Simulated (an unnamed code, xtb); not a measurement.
## A family of molecules: the dipole moment

One atom is swapped for its congeners: CHF3 (trifluoromethane) `FC(F)F`; CHClF2 (difluorochloromethane) `FC(F)Cl`; CHBrF2 (bromodifluoromethane) `FC(F)Br`; CHF2I `FC(F)I`. All are singlets with charge 0.

Shapes, held fixed at every level: PBE0-D4/def2-TZVP. Programs: unnamed code, xtb 6.7.1. Values in D.

```tsv
level	CHF3	CHClF2	CHBrF2	CHF2I
GFN1-xTB	2.08	1.88	1.86	1.94
PBE-D4/def2-TZVPP	1.43	1.31	1.28	1.19
r2SCAN-D4/def2-TZVPP	1.50	1.37	1.36	1.26
B3LYP-D4/def2-TZVPP	1.57	1.41	1.37	1.28
wB97M-V/def2-TZVPP	1.56	1.41	1.37	1.28
measured	1.65	–	1.50	–
```

At wB97M-V/def2-TZVPP the dipole moment falls at every step, from 1.56 to 1.28 D. 4 of 5 levels show this order throughout; 4 agree on the largest and the smallest. Measured values: NIST CCCBDB. For atoms past krypton def2 sets carry core potentials with scalar relativity. Relativity is left out for Br unless named.
